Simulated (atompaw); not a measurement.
Plane-wave convergence, PAW (atompaw) potential for arsenic

- Element: arsenic
- Generator: atompaw 4.2.0.5
- Type: PAW
- Functional: PBEsol
- Relativity: non-relativistic
- Frozen core: [Ar] 3d10
- Valence charge: 5
- Reference configuration: 4s2 4p3
- Partial waves: 4s (bound): rc 1.85 bohr; 4s channel at -0.1 Ry: rc 1.85 bohr; 4p (bound): rc 1.55 bohr; 4p channel at 1.1 Ry: rc 1.55 bohr
- Local potential: bessel scheme, radius 1.70 bohr
- Core correction: smooth core density matched at 1.60 bohr
- Augmentation charge: sinc compensation charge, radius 1.40 bohr; PAW radius 1.85 bohr; waves and projectors: custom rrkj vanderbiltortho

The pseudo-atom Hamiltonian at the reference potential is diagonalised in spherical Bessel functions j_l(qr) that vanish at 20 bohr, with q² up to the cutoff. All-electron valence levels (Ry): 4s -1.0334, 4p -0.3845.

**Question.** How do the lowest levels (Ry) of each channel move with the cutoff, and are there ghosts?

**Answer.**

| cutoff (Ry) | s #1 | s #2 | p #1 | d #1 | f #1 | Σ f·Δε (mRy) |
| --- | --- | --- | --- | --- | --- | --- |
| 8 | -1.0326 | -0.0271 | -0.3800 | 0.0614 | 0.1130 | 15.3 |
| 12 | -1.0332 | -0.0273 | -0.3807 | 0.0613 | 0.1130 | 12.0 |
| 15 | -1.0332 | -0.0273 | -0.3824 | 0.0613 | 0.1130 | 6.8 |
| 21 | -1.0334 | -0.0273 | -0.3840 | 0.0613 | 0.1130 | 1.6 |
| 25 | -1.0334 | -0.0273 | -0.3844 | 0.0613 | 0.1130 | 0.5 |
| 35 | -1.0334 | -0.0273 | -0.3844 | 0.0613 | 0.1130 | 0.3 |
| 400 | -1.0334 | -0.0273 | -0.3845 | 0.0613 | 0.1130 | 0.0 |

Result: no extra level below or beside the all-electron valence levels (s, p, d, f tested); 10 mRy is reached at 15 Ry and 1 mRy at 25 Ry.

Cost: the atompaw run behind this needed 0.43 s of wall time on one thread (processor not recorded).
